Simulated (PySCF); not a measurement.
## Two-component Hartree-Fock for Db⁷⁷⁺ (dubnium, charge +77)

Start: [Ar] 3d10. Calculated with PySCF 2.14 in an uncontracted even-tempered set (17 s from 11 bohr⁻², ratio 2.6; 15 p from 14 bohr⁻², ratio 2.6; 10 d from 14 bohr⁻², ratio 2.6; 5 f from 14 bohr⁻², ratio 2.8): generalised Hartree-Fock with the X2C-1e Hamiltonian and a Gaussian nucleus; spin-orbit coupling (SO) screened by Boettger's factors.

| spinor shell | electrons | ε, screened SO (eV) | weight of nominal j (screened SO) | rms radius, screened SO (bohr) |
| --- | --- | --- | --- | --- |
| 1s1/2 | 2 | -167436.2 | 1.000 | 0.0122 |
| 2s1/2 | 2 | -37640.3 | 1.000 | 0.0498 |
| 2p1/2 | 2 | -36663.9 | 1.000 | 0.0411 |
| 2p3/2 | 4 | -29066.4 | 1.000 | 0.0524 |
| 3s1/2 | 2 | -13754.8 | 1.000 | 0.126 |
| 3p1/2 | 2 | -13323.3 | 1.000 | 0.118 |
| 3p3/2 | 4 | -11409.5 | 1.000 | 0.139 |
| 3d3/2 | 4 | -10793.2 | 1.000 | 0.119 |
| 3d5/2 | 6 | -10433.2 | 1.000 | 0.124 |

```tsv
quantity	screened SO
E (hartree)	-33650.17493
M_J	0
⟨J²⟩	0.000
⟨L²⟩	0.329
⟨S²⟩	0.329
```

Breit and QED terms are absent; they matter most for the inner s and p1/2 levels.

Densities and radii are taken from the X2C orbitals without a picture-change correction, which distorts them close to the nucleus.

Run time: the PySCF run behind this took 22 s on one thread of AMD EPYC 7R43. The host was shared with other jobs, which can slow a run. Work shared with other runs, such as the integrals, isn't counted.
